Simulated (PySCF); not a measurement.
**What builds the first ionisation energy along the 6p block**

Calculated with PySCF 2.14 from differences of total energies of unrestricted determinants, without spin-orbit coupling. Each column adds one step, in eV (sums use unrounded values): valence MP2, valence CCSD, valence triples, then the next inner shell at CCSD(T) (Tl 5s 5p 5d, Pb 5s 5p 5d, Bi 5s 5p 5d, Rn 5s 5p 5d). References (NIST) marked * lie between the lowest fine-structure levels; the others compare directly ((s) semi-empirical, (t) theoretical).

| element | UHF | + MP2 | + CCSD | + (T) | + inner shell | sum | reference |
| --- | --- | --- | --- | --- | --- | --- | --- |
| Tl [Xe] 4f14 5d10 6s2 6p1 → [Xe] 4f14 5d10 6s2 (aug-cc-pwCVDZ-PP with ECP60MDF, ECP) | 5.001 | 0.137 | 0.047 | 0.010 | 0.007 | 5.202 | 5.464 |
| Pb [Xe] 4f14 5d10 6s2 6p2 → [Xe] 4f14 5d10 6s2 6p1 (aug-cc-pwCVDZ-PP with ECP60MDF, ECP) | 6.572 | 0.209 | 0.032 | 0.009 | 0.020 | 6.842 | 7.417 * |
| Bi [Xe] 4f14 5d10 6s2 6p3 → [Xe] 4f14 5d10 6s2 6p2 (aug-cc-pwCVDZ-PP with ECP60MDF, ECP) | 8.226 | 0.275 | -0.004 | 0.009 | 0.027 | 8.533 | 7.286 * |
| Rn [Rn] → [Xe] 4f14 5d10 6s2 6p5 (aug-cc-pwCVDZ-PP with ECP60MDF, ECP) | 10.873 | 0.629 | -0.048 | 0.019 | 0.032 | 11.505 | 10.748 * |

Double-zeta sets recover only part of the correlation energy.

What remains against the references is mostly basis incompleteness and, for starred values, spin-orbit coupling.

Question: What share of the correlation contribution for Rn comes from the inner shell?

Answer: The four steps add to 0.632 eV, of which the inner shell gives 0.032 eV, or 5 %.
